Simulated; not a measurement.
CH$_{4}$MgOS, SMILES `C[O][Mg][SH]`. The species carries charge 0 and has multiplicity 1.

```xyz
8

C    -0.906   -1.305    0.807
O    -0.183   -0.250    0.297
Mg    0.739    1.094   -0.353
S     1.943    2.852   -1.174
H    -1.926   -1.335    0.398
H    -0.435   -2.271    0.574
H    -0.997   -1.244    1.901
H     1.763    2.460   -2.448
```

Question: What are the harmonic wavenumbers in cm⁻¹ at PBE0-D4/def2-TZVP (finite differences of forces, unscaled)? (Estimate.)

Answer: Computed: 7, 69, 70, 134, 140, 338, 538, 685, 1190, 1190, 1281, 1485, 1494, 1494, 2700, 2972, 3023, 3023.

Wall-clock times of runs on this molecule (8 atoms): PBE0-D4/def2-TZVP relaxation, 14 s; PBE0-D4/def2-TZVP vibrational analysis, 52 s. They ran on 2 threads (processor not recorded). The program was a development build.
